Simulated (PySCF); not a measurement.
Electric field gradients and quadrupole coupling constants

ReCp(CO)2(PH3), C₇H₈O₂PRe (singlet state).
Geometry (PBE0-D3(BJ)/def2-SVP, Å), atoms numbered from 1 in this order:
```xyz
19
C7H8O2PRe angstrom
Re     0.1299    0.3122   -0.3386
C      0.8373   -0.9237    1.4964
C     -0.5872   -0.9993    1.4435
C     -1.1223    0.3044    1.6209
C     -0.0194    1.2108    1.7595
C      1.1832    0.4522    1.6826
H      1.5310   -1.7596    1.4339
H     -1.1689   -1.9121    1.3179
H     -2.1782    0.5662    1.6553
H     -0.0886    2.2832    1.9320
H      2.1928    0.8484    1.7785
C      1.7010    0.5982   -1.3796
O      2.6894    0.7728   -1.9578
C     -0.7268    1.7375   -1.2722
O     -1.2645    2.6320   -1.7743
P     -0.6198   -1.1818   -1.9613
H     -0.0980   -2.5079   -1.9899
H     -0.4563   -0.8959   -3.3448
H     -1.9976   -1.5442   -2.0175
```

Field gradients from the PBE0/pcSseg-1 (def2-TZVP on Re) density (PySCF, non-relativistic but for the core potentials past Kr), principal values in atomic units, ordered |Vxx| ≤ |Vyy| ≤ |Vzz|:

```json
{"atom": "O13", "Vxx": "0.0510", "Vyy": "0.1056", "Vzz": "-0.1567"}
{"atom": "O15", "Vxx": "0.0490", "Vyy": "0.1124", "Vzz": "-0.1615"}
```

Question: Find the asymmetry η = (Vxx − Vyy)/Vzz and the couplings χ = eQV/h (234.96 MHz × Q in barn × V in au), with Q(17O) = −0.0256 b.

Answer: 
| atom | environment | nucleus | η | χzz (MHz) | χxx (MHz) | χyy (MHz) |
| --- | --- | --- | --- | --- | --- | --- |
| O13 | oxygen bonded to C | 17O | 0.35 | 0.943 | -0.307 | -0.636 |
| O15 | oxygen bonded to C | 17O | 0.39 | 0.971 | -0.295 | -0.676 |

Question: What is Vzz at O13 in SI units (1 au = 9.71736 × 10²¹ V/m²)?

Answer: -0.1567 au = -1.523 × 10²¹ V/m².

Question: And the gradient at the other heavy atoms, for which no coupling is worked out here?

Answer: 
```
atom                      environment  Vzz (au)     η
  C2   carbon bonded to 2 C, Re and H     0.207  0.28
  C3   carbon bonded to 2 C, Re and H     0.300  0.09
  C4   carbon bonded to 2 C, Re and H     0.234  0.24
  C5   carbon bonded to 2 C, Re and H     0.259  0.26
  C6   carbon bonded to 2 C, Re and H     0.284  0.22
 C12        carbon bonded to O and Re    -0.668  0.10
 C14        carbon bonded to O and Re    -0.669  0.10
 P16  phosphorus bonded to Re and 3 H    -0.832  0.04
```

Question: What couplings would deuterons (Q(2H) = 0.00286 b) have in place of the hydrogens, at this geometry?

Answer: 
| atom | bonded to | bond length (Å) | Vzz (au) | η | χzz (kHz) |
| --- | --- | --- | --- | --- | --- |
| H7 | C2 | 1.088 | 0.3160 | 0.08 | 212 |
| H8 | C3 | 1.090 | 0.3118 | 0.05 | 210 |
| H9 | C4 | 1.088 | 0.3145 | 0.07 | 211 |
| H10 | C5 | 1.088 | 0.3132 | 0.07 | 210 |
| H11 | C6 | 1.089 | 0.3119 | 0.06 | 210 |
| H17 | P16 | 1.425 | 0.1678 | 0.04 | 113 |
| H18 | P16 | 1.422 | 0.1700 | 0.03 | 114 |
| H19 | P16 | 1.426 | 0.1672 | 0.04 | 112 |

Isolated species at its PBE0-D3(BJ)/def2-SVP geometry, gas phase. Atoms past krypton carry effective core potentials; spin–orbit coupling is left out. With a basis this small, the couplings can be 20 % off.

Cost: the PBE0/pcSseg-1 Re:def2-TZVP NMR shielding run behind this (19 atoms in its input) needed 73 s on one thread of Arm Neoverse V2, with a peak memory of 1.5 GiB. The host was shared with other jobs.
